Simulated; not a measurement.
Input (B3LYP-D3(BJ)/def2-TZVP):

Input:
```yaml
crystal:
  periodic: [false, false, false]
  atoms:
    - {symbol: C, position_ang: [-0.22434608, 0.01122476, -0.01569851]}
    - {symbol: I, position_ang: [1.75292898, 0.01769632, 0.03515862]}
    - {symbol: H, position_ang: [-0.77596606, 0.95311894, -0.05781678]}
    - {symbol: H, position_ang: [-0.77082961, -0.93416982, -0.00302119]}
basis:
  gaussian:
    orbitals: def2-TZVP
hamiltonian:
  xc: b3lyp
  dispersion: d3bj
total_charge: 1
relax: {f_tol: 0.002, max_steps: 150}
```

End of the output:

```
reference -9163.57774637 eV, -336.7552708831 hartree; 16, 16 occupied and 77, 77 virtual orbitals, 679 factors
relax step   5: F+E_penalty+E_count = -9163.69268189 eV  Δ(F+E_penalty+E_count) = -1.076e-6 eV  max|allowed force component| = 3.903e-4 eV/Å  Δτ_max = 0.0002 Å  (35 SCF iters, accepted)
integrals: 0.02 GiB planned
679 factors; their error is unknown
mean field: 0.23 GiB planned
mean field evaluation 64: about -9163.5772 eV, gradient 6.3e-1 eV
mean field -9163.57755528 eV, -336.7552638607 hartree, gradient 1.1e-5 eV, S^2 0.000000; 1 other end points of the search recorded, 0 dependent functions left out
the calculation of the forces begins
reference -9163.57774637 eV, -336.7552708831 hartree; 16, 16 occupied and 77, 77 virtual orbitals, 679 factors
Total energy: -9163.69287298 eV, -336.7595017080 hartree
Atom 0 at    -0.220661     0.011251    -0.015917 Å, force     0.000390    -0.000011    -0.000042 eV/Å
Atom 1 at     1.725548     0.017706     0.034296 Å, force    -0.000281    -0.000003     0.000004 eV/Å
Atom 2 at    -0.763965     0.950367    -0.057193 Å, force    -0.000060    -0.000129     0.000023 eV/Å
Atom 3 at    -0.759134    -0.931454    -0.002564 Å, force    -0.000049     0.000142     0.000015 eV/Å
Dipole moment:    -0.658680    -0.002185    -0.016996 e Å
```
